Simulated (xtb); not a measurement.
xtb input (GFN-FF):

```bash
xtb mol.xyz --gfnff --opt tight --chrg 1 --uhf 0
```
mol.xyz:
```
3

In     0.00000000     0.00000000     0.00000000
I      0.00000000     0.00000000     2.56752916
I     -0.00000000    -0.00000000    -2.56752916
```

Output:

```
           -------------------------------------------------
          |                Calculation Setup                |
           -------------------------------------------------

          ==================== Thresholds ====================
          CN  :   150.00000
          rep :   500.00000
          disp:  2500.00000
          HB1 :   250.00000
          HB2 :   450.00000

          Pauling EN used:
          Z :49  EN :  1.78
          Z :53  EN :  2.66
          electric field strengths (au): 0.000

           -------------------------------------------------
          |           Force Field Initialization            |
           -------------------------------------------------

          distances ...
          ----------------------------------------
          generating topology and atomic info file ...
          pair mat ...
          computing topology distances matrix with Floyd-Warshall algo ...
          making topology EEQ charges ...
          #fragments for EEQ constrain: 1
          ----------------------------------------
          generating topology and atomic info file ...
          pair mat ...
          computing topology distances matrix with Floyd-Warshall algo ...
          making topology EEQ charges ...
          #fragments for EEQ constrain: 1
          rings ...
          # BATM   0
          # H in HB   0

  atom   neighbors  erfCN metchar sp-hybrid imet pi  qest     coordinates
    1  In      2    1.92   0.01         1    1    0   0.246    0.000000    0.000000    0.000000
    2  I       1    0.98   0.00         0    0    0   0.377    0.000000    0.000000    4.851927
    3  I       1    0.98   0.00         0    0    0   0.377   -0.000000   -0.000000   -4.851927

          #atoms :   3
          #bonds :   2
          #angl  :   1
          #tors  :   0
          #nmol  :   1
          #optfrag :   1
           -------------------------------------------------
          |                   G F N - F F                   |
          |          A general generic force-field          |
          |                  Version 1.0.3                  |
           -------------------------------------------------
          Number of HB bonds (bound hydrogen)     0
          Number of HB bonds (unbound hydrogen)   0
          Number of XB bonds                      0

 E+G (total)                   0 d,  0 h,  0 min,  0.000 sec
 distance/D3 list               ...        0 min,  0.000 sec (  1.034%)
 non bonded repulsion           ...        0 min,  0.000 sec ( 18.754%)
[...]
.............................. CYCLE    5 ..............................
........................................................................
     iter. time                 ...        0 min,  0.000 sec
 * total energy  :     1.3199863 Eh     change       -0.1201822E-05 Eh
   gradient norm :     0.0002533 Eh/α   predicted    -0.1835273E-05 (  52.71%)
   displ. norm   :     0.0043579 α      lambda       -0.7333435E-06
   maximum displ.:     0.0043579 α      in ANC's #3, #4, #2, ...

........................................................................
.............................. CYCLE    6 ..............................
........................................................................
     iter. time                 ...        0 min,  0.000 sec
 * total energy  :     1.3199858 Eh     change       -0.5554097E-06 Eh
   gradient norm :     0.0000013 Eh/α   predicted    -0.3679692E-06 ( -33.75%)
   displ. norm   :     0.0000232 α      lambda        0.1441958E-08
   maximum displ.:     0.0000232 α      in ANC's #3, #4, #2, ...

   *** GEOMETRY OPTIMIZATION CONVERGED AFTER 6 ITERATIONS ***

------------------------------------------------------------------------
 total energy gain   :        -0.0136819 Eh       -8.5856 kcal/mol
 total RMSD          :         0.3470014 a0        0.1836 Å
 total power (kW/mol):        -5.9869918 (step)********** (real)
------------------------------------------------------------------------

 ANCopt (total)                0 d,  0 h,  0 min,  0.002 sec
 optimizer setup                ...        0 min,  0.000 sec ( 20.602%)
 model hessian                  ...        0 min,  0.000 sec (  2.583%)
 ANC generation                 ...        0 min,  0.000 sec ( 11.887%)
 coordinate transformation      ...        0 min,  0.000 sec (  2.273%)
 single point calculation       ...        0 min,  0.000 sec ( 14.059%)
 optimization log               ...        0 min,  0.000 sec ( 13.784%)
 hessian update                 ...        0 min,  0.000 sec (  1.022%)
 rational function              ...        0 min,  0.000 sec ( 15.777%)

================
 final structure:
================
3
 xtb: 6.7.1
In          -0.00000000000000       -0.00000000000000       -0.00000001955594
I            0.00000000000000        0.00000000000000        2.79242321152204
I            0.00000000000000       -0.00000000000000       -2.79242319196610
Note: The following floating-point exceptions are signalling: IEEE_UNDERFLOW_FLAG IEEE_DENORMAL
normal termination of xtb

 Bond Distances (Angstroems)
 ---------------------------
In1-I2=2.7924        In1-I3=2.7924        I2-In1=2.7924        I3-In1=2.7924
 I  In Rav=2.7924 sigma=0.0000  Rmin=2.7924  Rmax=2.7924     2

 selected bond angles (degree)
 --------------------
I3-In1-I2=180.00

 selected dihedral angles (degree)
 ---------------------------------

           -------------------------------------------------
          |                Final Singlepoint                |
           -------------------------------------------------
         :::::::::::::::::::::::::::::::::::::::::::::::::::::
         ::                     SUMMARY                     ::
         :::::::::::::::::::::::::::::::::::::::::::::::::::::
         :: total energy               1.319985755272 Eh    ::
         :: gradient norm              0.000001339600 Eh/a0 ::
         ::.................................................::
         :: bond energy               -0.061581980568 Eh    ::
         :: angle energy               0.000000000000 Eh    ::
         :: torsion energy             0.000000000000 Eh    ::
         :: repulsion energy           0.016657722657 Eh    ::
         :: electrostat energy         1.366465799915 Eh    ::
         :: dispersion energy         -0.001555786731 Eh    ::
         :: HB energy                  0.000000000000 Eh    ::
         :: XB energy                  0.000000000000 Eh    ::
         :: bonded atm energy          0.000000000000 Eh    ::
         :: external energy            0.000000000000 Eh    ::
         :: add. restraining           0.000000000000 Eh    ::
         :: total charge               1.000000000000 e     ::
         :::::::::::::::::::::::::::::::::::::::::::::::::::::

           -------------------------------------------------
          |                Property Printout                |
           -------------------------------------------------

molecular dipole:
                 x           y           z       tot (Debye)
 q only:        0.000      -0.000       0.000       0.000
           -------------------------------------------------
          |                Geometry Summary                 |
           -------------------------------------------------

      molecular mass/u    :      368.6270304
   center of mass at/Å    :        0.0000000      -0.0000000       0.0000000
  moments of inertia/u·Å² :        0.8499640E-32   0.1979108E+04   0.1979108E+04
rotational constants/cm⁻¹ :        0.1983335E+34   0.8517793E-02   0.8517793E-02

optimized geometry written to: xtbopt.xyz

           -------------------------------------------------
          | TOTAL ENERGY                1.319985755272 Eh   |
          | GRADIENT NORM               0.000001339600 Eh/α |
           -------------------------------------------------
########################################################################
[WARNING] Runtime exception occurred
-1- gfnff_setup: Could not read topology file.
########################################################################

------------------------------------------------------------------------
------------------------------------------------------------------------
 total:
 SCF:
 ANC optimizer:
```

It need not be the lowest isomer of its formula.
